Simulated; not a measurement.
Isoelectronic series with 1 electrons, all held in the configuration 1s1, which need not be the ground one along the series. Method: scalar-relativistic Kohn-Sham, r2SCAN, spin-polarised, spherical densities, finite nucleus; open shells are filled with parallel spins first (spin-orbit coupling, left out, can overturn this in heavy ions); meta-GGA in the generalised Kohn-Sham scheme; Fermi nuclear charge, rms radius of each element as measured or else 0.836 A^(1/3) + 0.57 fm; computed with a radial shooting solver on a logarithmic mesh with Libxc functionals. Total energies (hartree) and mean radii <r> (bohr) (* marks an orbital that is empty in some or all of the ions):

\begin{tabular}{lrrr}
ion & E (hartree) & 2s up* & 1s up \\ \hline
Tc42+ & -948.49019 & 0.1359 & 0.03372 \\
Pd45+ & -1089.65226 & 0.1263 & 0.03135 \\
In48+ & -1241.58188 & 0.1178 & 0.02927 \\
Te51+ & -1404.55773 & 0.1103 & 0.02741 \\
Cs54+ & -1578.8950 & 0.1036 & 0.02575 \\
Ce57+ & -1764.9374 & 0.09751 & 0.02425 \\
Pm60+ & -1963.0683 & 0.09200 & 0.02288 \\
Gd63+ & -2173.7006 & 0.08697 & 0.02163 \\
Ho66+ & -2397.3386 & 0.08236 & 0.02049 \\
Yb69+ & -2634.4828 & 0.07810 & 0.01943 \\
Ta72+ & -2885.7502 & 0.07416 & 0.01845 \\
Os75+ & -3151.7811 & 0.07050 & 0.01754 \\
Au78+ & -3433.3405 & 0.06707 & 0.01668 \\
Pb81+ & -3731.2249 & 0.06386 & 0.01588 \\
At84+ & -4046.4134 & 0.06084 & 0.01512 \\
Ra87+ & -4379.7789 & 0.05799 & 0.01441 \\
\end{tabular}

Cost: 16 timed runs behind this took 0.03 to 0.05 s of wall time each (median 0.03 s), on one thread (processor not recorded).
